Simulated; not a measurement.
Input:

Input:
```yaml
crystal:
  periodic: [false, false, false]
  atoms:
    - {symbol: O, position_ang: [1.28596004, -0.09783651, -0.16363016]}
    - {symbol: S, position_ang: [-0.17656246, 0.01343296, 0.02246644]}
    - {symbol: F, position_ang: [-0.28649143, 1.89015734, -0.05178868]}
    - {symbol: F, position_ang: [-0.54269534, -1.82707238, 0.15729737]}
basis:
  gaussian:
    orbitals: cc-pVTZ-DK
total_charge: -1
magnetization: {spin_polarized: true, initial_magnetization: 1}
correlation: {method: ccsd_t, electrons: outside_noble_gas}
```

**Question.** What final total energy does it print?

**Answer.** -673.64067 Eh (X2C-CCSD(T)/cc-pVTZ-DK). The basis has 124 functions.
